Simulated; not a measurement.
Reactions of CH5F2NOSi (`N[SiH2]C(O)(F)F`).

Program: an electronic-structure code. Geometries: PBE0-D4/def2-TZVP. ΔE: electronic, gas phase. CCSD(T)/CBS is the MP2 limit (def2-TZVPP, def2-QZVPP) plus CCSD(T) − MP2 in def2-TZVPP, frozen cores. This one scheme is used for every species. Functionals use def2-TZVPP. B3LYP here is the variant with VWN-RPA as its local correlation; programs differ in this. Elements past krypton have def2 core potentials. For Se, Te outer-core shells are correlated without core-valence functions, which leaves a few kJ/mol of doubt a bond. Scalar relativity is left out up to krypton. One conformer a species, not always the lowest.

```json
{"reaction": "`N[SiH2]C(O)(F)F` + H₂Se → `N[SiH2][SeH]` + `OC(F)F`", "CCSD(T)/CBS(def2) (kJ/mol)": "-93"}
{"reaction": "`N[SiH2]C(O)(F)F` + H₂Te → `N[SiH2][TeH]` + `OC(F)F`", "CCSD(T)/CBS(def2) (kJ/mol)": "-90"}
{"reaction": "`N[SiH2]C(O)(F)F` + H₂ → `N[SiH2]C(O)F` + H–F", "CCSD(T)/CBS(def2) (kJ/mol)": "-47"}
{"reaction": "`N[SiH2]C(O)(F)F` + H₂O → `O[SiH2]C(O)(F)F` + NH₃", "CCSD(T)/CBS(def2) (kJ/mol)": "?"}
{"reaction": "`N[SiH2]C(O)(F)F` + NH₃ → `NC(O)(F)F` + `N[SiH3]`", "CCSD(T)/CBS(def2) (kJ/mol)": "11"}
{"reaction": "`N[SiH2]C(O)(F)F` + `OCO` → `N[SiH2]OCO` + `OC(F)F`", "CCSD(T)/CBS(def2) (kJ/mol)": "-125"}
{"reaction": "`N[SiH2]C(O)(F)F` + `B[TeH]` → `B[Te][SiH2]N` + `OC(F)F`", "CCSD(T)/CBS(def2) (kJ/mol)": "-83"}
{"reaction": "`N[SiH2]C(O)(F)F` + CH₄ → `C[SiH2]C(O)(F)F` + NH₃", "CCSD(T)/CBS(def2) (kJ/mol)": "55"}
{"reaction": "`N[SiH2]C(O)(F)F` + HCl → `OC(F)(F)[SiH2]Cl` + NH₃", "CCSD(T)/CBS(def2) (kJ/mol)": "?"}
{"reaction": "`N[SiH2]C(O)(F)F` → `OC(F)F` + `N[SiH]`", "CCSD(T)/CBS(def2) (kJ/mol)": "?"}
```

(1) Fill in the missing values. (Estimate.)

Largest T1 diagnostic: 0.015, for `B[TeH]`.

Results:

(1) The program gave: `N[SiH2]C(O)(F)F` + H₂O → `O[SiH2]C(O)(F)F` + NH₃: -34.7 kJ/mol; `N[SiH2]C(O)(F)F` + HCl → `OC(F)(F)[SiH2]Cl` + NH₃: -37.0 kJ/mol; `N[SiH2]C(O)(F)F` → `OC(F)F` + `N[SiH]`: +133.9 kJ/mol.

Wall times of runs on species here (2 to 12 atoms): PBE0-D4/def2-TZVPP single point (23 runs), 0.05 to 3.6 s each; PBE0-D4/def2-TZVP relaxation (23 runs), 0.15 to 92 s each; CCSD(T)/def2-TZVPP single point (23 runs), 0.1 s to 5.4 min each; MP2/def2-QZVPP single point (11 runs), 7.5 to 43 s each. They ran on 2 to 4 threads of various AMD EPYC, Arm Neoverse and Intel Xeon processors (where recorded). Some hosts were shared, and the program was a development build.
